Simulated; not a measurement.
Starting geometry of a relaxation: Mo2O, start arrangement: linear chain, atoms in the order Mo-Mo-O.

```xyz
3

Mo     0.0000     0.0000    -2.6825
Mo     0.0000     0.0000     0.0000
O      0.0000     0.0000     2.6825
```
Charge 0, spin multiplicity 1.

The numbers are results of PBE-D3(BJ)/def2-TZVP with def2 ECPs, restricted, not measurements.

After 10 energy evaluations the energy has fallen by 193.0 kcal/mol and the atoms rearrange to a network that is a linear chain Mo–Mo–O. Against the start: Newly counted as bonds: Mo2–O3 (2.68 → 1.78 Å). The end point (C∞v): minimum.

Final geometry:
```xyz
3

Mo    -0.0001     0.0021    -1.8734
Mo     0.0000    -0.0002     0.0463
O      0.0001    -0.0019     1.8271
```

Another start of this set ends 18.3 kcal/mol lower at this level (planar, 3 bonds (2 Mo with 2 neighbours, 1 O with 2 neighbours); Cs). Spin–orbit coupling is left out, which matters for heavy atoms. The multiplicity was held at 1; other spin states were not compared, and one may lie lower. Bonds are judged by distance (1.2 times the sum of covalent radii, 1.32 for bridging hydrogen, 1.5 where pieces are held stiffly; atoms across a flat four-ring of two O, N, S or halogen bridges, and doubly bridged s-block atoms, are not joined).
